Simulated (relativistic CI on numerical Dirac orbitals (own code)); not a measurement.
**Og+: computed level list**

Computed by Dirac-Coulomb-Breit CI, separate exchange-only KLI orbitals for each configuration, model QED, valence Slater integrals scaled by 0.85, P86 correlation energy added to each configuration (own radial code, finite nucleus).

CI space (outside the closed core [Rn] 5f14 6d10): 7s²7p⁵, 7s²7p⁴7d, 7s²7p⁴8s, 7s7p⁶, 7s²7p⁴8p, 7s²7p⁴9s, 7s²7p⁴8d, 7s²7p⁴9p, 7s²7p⁴7f, 7s²7p⁴6f, 7s²7p⁴9d, 7s²7p⁴5g, 7s²7p⁴8f, 7s²7p⁴9f, 7s²7p³7d², 7s²7p²7d³, 7s²7p²7d²8s, 7s²7p²7d²8p, 7s²7p²7d²9s, 7s²7p²7d²8d. Double excitations out of closed p, d and f shells are left out; levels of such configurations are missing from the list, as are those of other unlisted configurations, and high levels can miss mixing partners. These lack a partner that the ground configuration has and come out too high: 7s²7p⁴9p, 7s²7p⁴7f, 7s²7p⁴6f, 7s²7p⁴9d, 7s²7p⁴5g.

The lowest level is 7s²7p⁵ ²P°3/2, with 99 % of that term; Hund's rules for 7s²7p⁵ give ²P° with J = 3/2, in agreement.

```csv
No.,Configuration,Term,J,E (cm⁻¹),%,Lifetime (s),jj configuration (%)
1,7s²7p⁵,²P°,3/2,0.0,99,,7p3/2^3 (99)
2,7s²7p⁴8s,⁴P,5/2,49042.6,70,1.07e-08,7p3/2^2 8s (98)
3,7s²7p⁴8s,²P,3/2,53370.5,52,1.65e-09,7p3/2^2 8s (93)
4,7s²7p⁴8s,²S,1/2,61024.2,59,9.82e-10,7p3/2^2 8s (95)
5,7s²7p⁴8p,⁴P°,3/2,71758.5,33,6.07e-09,7p3/2^2 8p1/2 (99)
6,7s²7p⁴7d,²D,3/2,71886.8,35,,7p3/2^2 7d3/2 (98)
7,7s²7p⁴7d,⁴D,7/2,72000.4,49,,7p3/2^2 7d5/2 (90)
8,7s²7p⁴7d,⁴D,5/2,72187.9,48,1.08e-08,7p3/2^2 7d3/2 (81)
9,7s²7p⁴7d,²P,1/2,72267.1,65,,7p3/2^2 7d3/2 (59)
10,7s²7p⁴8p,²D°,5/2,72529.7,36,6.97e-09,7p3/2^2 8p1/2 (99)
11,7s²7p⁴7d,⁴F,9/2,72906.8,69,,7p3/2^2 7d5/2 (100)
12,7s²7p⁴7d,²F,7/2,75224.1,50,,7p3/2^2 7d3/2 (89)
13,7s²7p⁴7d,⁴P,1/2,77490.6,45,8.74e-10,7p3/2^2 7d5/2 (56)
14,7s²7p⁴7d,²D,3/2,79813.3,34,4.49e-10,7p3/2^2 7d5/2 (70)
15,7s²7p⁴8p,²P°,1/2,80061.8,70,3.67e-09,7p3/2^2 8p3/2 (61)
16,7s²7p⁴8p,²D°,5/2,81314.6,50,2.64e-09,7p3/2^2 8p3/2 (99)
17,7s²7p⁴8p,⁴D°,7/2,81367.5,70,2.64e-09,7p3/2^2 8p3/2 (99)
18,7s²7p⁴7d,²D,5/2,81527.6,45,4.61e-10,7p3/2^2 7d5/2 (80)
19,7s²7p⁴8p,²P°,1/2,83038.0,44,4.78e-09,7p3/2^2 8p1/2 (54)
20,7s²7p⁴8p,²P°,3/2,84491.6,52,4.15e-09,7p3/2^2 8p3/2 (98)
21,7s²7p⁴7d,²D,3/2,85666.3,52,1.03e-09,7p3/2^2 7d3/2 (80)
22,7s²7p⁴7d,²D,5/2,86239.7,64,5.36e-10,7p3/2^2 7d5/2 (91)
23,7s²7p⁵,²P°,1/2,88386.1,85,3.12e-08,7p1/2 7p3/2^4 (85)
24,7s²7p⁴8p,²P°,3/2,92107.3,63,2.80e-09,7p3/2^2 8p3/2 (97)
25,7s²7p⁴9s,⁴P,5/2,92701.9,69,5.07e-09,7p3/2^2 9s (98)
26,7s²7p⁴9s,²P,3/2,94027.0,51,1.42e-09,7p3/2^2 9s (89)
27,7s²7p⁴6f,⁴F°,9/2,100332.4,44,2.36e-09,7p3/2^2 6f7/2 (96)
28,7s²7p⁴6f,⁴G°,11/2,100441.2,68,2.57e-09,7p3/2^2 6f7/2 (98)
29,7s²7p⁴8d,⁴D,3/2,100485.1,31,6.74e-09,7p3/2^2 8d3/2 (99)
30,7s²7p⁴8d,²P,1/2,100525.5,58,6.99e-09,7p3/2^2 8d3/2 (70)
```

Energies count from the lowest computed level; ° marks odd parity; lifetimes are radiative, by E1, M1, E2, M2, E3 decay to levels of this space only; some are left blank where a channel outside the calculation adds to the decay or the decay crosses a small, uncertain gap. Filled j subshells are mostly left out of the jj labels.

The mean weight of the leading LS term, summed over parents, in these 30 levels is 55 %, and that of the leading jj configuration (from the same eigenvectors) 87 %, so jj coupling describes them better and the LS labels are nominal.

Correlation outside the listed configurations is missing or only estimated: errors of thousands of cm⁻¹ between configurations and terms are usual at this charge. Rates and lifetimes follow the computed energies and can be off by large factors. The fine structure of a lone outer electron comes out too small, for d and f at times inverted, and misplaced configurations move strength between like terms.

LS names give the leading component of a level, which can be under half, so a name can repeat, a term be missing and a line seem to break the LS rules.

Timing: the calculation behind this took 3.7 s on one thread of Intel Xeon 6975P-C (Granite Rapids). The host was shared, so the time is rough.
